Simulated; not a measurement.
Reactions of CH6OSSi2 (`O=C[SiH]([SiH3])S`).

Program: an electronic-structure code. Geometries: PBE0-D4/def2-TZVP. ΔE: electronic, gas phase. CCSD(T)/CBS is the MP2 limit (def2-TZVPP, def2-QZVPP) plus CCSD(T) − MP2 in def2-TZVPP, frozen cores. This one scheme is used for every species. Functionals use def2-TZVPP. For As, Ga outer-core shells are correlated without core-valence functions, which leaves a few kJ/mol of doubt a bond. Scalar relativity is left out up to krypton. Each species was taken in one conformer, which may not be the lowest.

```
                                                                              reaction  PBE-D4 (kcal/mol)  CCSD(T)/CBS(def2) (kcal/mol)
           `O=C[SiH]([SiH3])S` + `N=C([SiH3])S` → `O=C[SiH]([SiH3])[SiH3]` + `N=C(S)S`               16.2                          19.7
                                             `O=C[SiH]([SiH3])S` → `[SiH3]OC1[SiH2]S1`               -3.8                          -8.8
`O=C[SiH]([SiH3])S` + `[NH2][GaH][AsH2]` → `[SiH3][SiH](S)[AsH2]` + `[NH2][GaH][CH]=O`                8.2                           7.9
                                     `O=C[SiH]([SiH3])S` + H₂O → `O=C[SiH](O)S` + SiH₄              -18.2                         -23.4
                                 `O=C[SiH]([SiH3])S` + NH₃ → `N[SiH]([SiH3])S` + `C=O`              -10.6                         -14.3
                      `O=C[SiH]([SiH3])S` + `CC(C)=O` → `CC(=O)CC=O` + `[SiH3][SiH2]S`                2.2                           1.0
                                     `O=C[SiH]([SiH3])S` + CH₄ → `C[SiH](S)C=O` + SiH₄                4.7                           0.6
                                              `O=C[SiH]([SiH3])S` → `[SiH3]S[SiH]1CO1`              -17.8                         -22.2
               `O=C[SiH]([SiH3])S` + `ClC1CCCCC1` → `O=C[SiH]([SiH3])Cl` + `SC1CCCCC1`               -5.5                          -7.8
                                             `O=C[SiH]([SiH3])S` → `SC1O[SiH2][SiH2]1`                4.0                           1.1
```

Largest T1 diagnostic: 0.016, for `[NH2][GaH][CH]=O`.

Wall-clock times of runs on species here (3 to 19 atoms): PBE-D4/def2-TZVPP single point (24 runs), 0.25 to 12 s each on 2 to 4 threads, plus one NVIDIA H100 GPU for 2 of the runs; CCSD(T)/def2-QZVPP single point (5 runs), 1.4 to 12 s each on 2 threads; PBE0-D4/def2-TZVP relaxation (24 runs), 0.8 to 83 s each on 2 to 4 threads, plus one NVIDIA H100 GPU for 2 of the runs; PBE0-D4/def2-TZVP vibrational analysis (14 runs), 0.8 s to 2.3 min each on 2 to 4 threads. They ran on various AMD EPYC, Arm Neoverse and Intel Xeon processors (where recorded). Some hosts and some GPUs were shared, and the program was a development build.
